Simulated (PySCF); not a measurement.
The PySCF input:
```python
from pyscf import gto, scf, mcscf
import numpy

mol = gto.Mole()
mol.atom = '''
    Cl   -1.70370372   -1.22468155    0.90502736
    B    -0.84489630   -0.08721974   -0.05878929
    Cl   -1.77666816    0.86539826   -1.14719741
    B     0.84489630    0.08721974    0.05878929
    Cl    1.91746002   -0.83609144   -0.91968689
    Cl    1.56291186    1.19537473    1.16185695
'''
mol.basis = 'sto-3g'
mol.verbose = 4
mol.build()

mf = scf.RHF(mol)
mf.kernel()
mc = mcscf.CASSCF(mf, 6, 6)
mc.fix_spin_(ss=0.0)
mc = mc.state_average_([0.5, 0.5])
mc.kernel()
```

### Question
What does this run give for the nuclear repulsion energy, total energy of the lowest state, SCF-reference dipole moment, number of basis functions?

### Answer

| Item | Result |
|---|---|
| nuclear repulsion energy | 427.0998 Eh |
| total energy of the lowest state | -50810.1616 eV |
| SCF-reference dipole moment | 0.00 D |
| number of basis functions | 46 |
